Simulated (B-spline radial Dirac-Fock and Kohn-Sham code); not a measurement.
Elastic scattering of 100 eV electrons by neutral bohrium

Model: relativistic (Dirac) partial waves in the static field of the Dirac-Fock atom with Furness-McCarthy exchange, without polarisation or absorption potentials. Program: a radial atomic solver. Below a few hundred eV the neglected polarisation potential matters, most of all at small angles.

Input of the calculation (task.json; shells as n, l, electrons):

```json
{"items": [{
  "Z": 107,
  "q": 0,
  "cfg": [[1, 0, 2], [2, 0, 2], [2, 1, 6], [3, 0, 2], [3, 1, 6], [3, 2, 10], [4, 0, 2], [4, 1, 6], [4, 2, 10], [4, 3, 14], [5, 0, 2], [5, 1, 6], [5, 2, 10], [5, 3, 14], [6, 0, 2], [6, 1, 6], [6, 2, 5], [7, 0, 2]],
  "A": 270,
  "rrms": 5.9733,
  "do": "elastic",
  "energies": [[100, 0]],
  "theta": [0, 1, 2, 3, 5, 7, 10, 15, 20, 25, 30, 40, 50, 60, 70, 80, 90, 100, 110, 120, 130, 140, 150, 160, 170, 180]
}]}
```

Launch: `python xray2_run.py task.json out`

```
θ (°)  dσ/dΩ (Å²/sr)  Sherman function
    0           37.3             0.000
    1           37.2             0.001
    2           36.7             0.003
    3           36.0             0.004
    5           33.8             0.007
    7           30.8             0.011
   10           25.4             0.016
   15           16.1             0.030
   20           8.73             0.052
   25           4.03             0.088
   30           1.49             0.147
   40          0.130            -0.244
   50          0.314            -0.473
   60          0.273            -0.467
   70         0.0629            -0.654
   80         0.0325             0.996
   90         0.0674             0.749
  100         0.0189             0.968
  110         0.0531            -0.505
  120          0.260            -0.184
  130          0.357            -0.101
  140          0.149            -0.075
  150         0.0114             0.325
  160          0.464             0.008
  170           1.34             0.000
  180           1.79             0.000
```

The total elastic cross section is 11.5 Å², the first transport cross section 2.83 Å² and the second, weighted with (3/2) sin²θ, 2.68 Å². The mean deflection is ⟨1 − cos θ⟩ = 0.246, and 11 % of the collisions scatter beyond 90°.

On this grid of angles the cross section has minima near 40°, 80°, 100°, 150°, from interference among the few low partial waves with large phase shifts.
